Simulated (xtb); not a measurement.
C$_{2}$H$_{6}$AlF, singlet, geometry from GFN2-xTB (such geometries of metal compounds can be far from the true shape).

Input for xtb:
```
$ xtb mol.xyz --gfn 0 --ohess --json

# file mol.xyz
10

Al    -0.01873622     0.01128456    -0.01949987
C      1.82868265    -0.13941676    -0.74158589
H      2.23712794    -1.14909666    -0.65766910
H      2.53495403     0.51967783    -0.23045799
H      1.84292245     0.13399660    -1.80155726
C     -0.74425394    -0.52313267     1.75297945
H     -1.55785866    -1.24709688     1.64474875
H     -1.17283915     0.33536843     2.27920618
H      0.00348516    -0.96852525     2.41114294
F     -1.12786591     0.68936370    -1.05114186
```

**Question.** What does this run give for the zero-point energy, HOMO-LUMO gap, harmonic frequencies (imaginary ones negative)?

**Answer.** 
```
Quantity                                                                                                                                                                         Value
----------------------------------------------  --------------------------------------------------------------------------------------------------------------------------------------
zero-point energy                                                                                                                                                        42.4 kcal/mol
HOMO-LUMO gap                                                                                                                                                                  4.55 eV
harmonic frequencies (imaginary ones negative)  79, 109, 134, 142, 158, 270, 342, 353, 378, 514, 603, 666, 1195, 1201, 1399, 1400, 1411, 1412, 2818, 2824, 3022, 3031, 3106, 3109 cm⁻¹
```
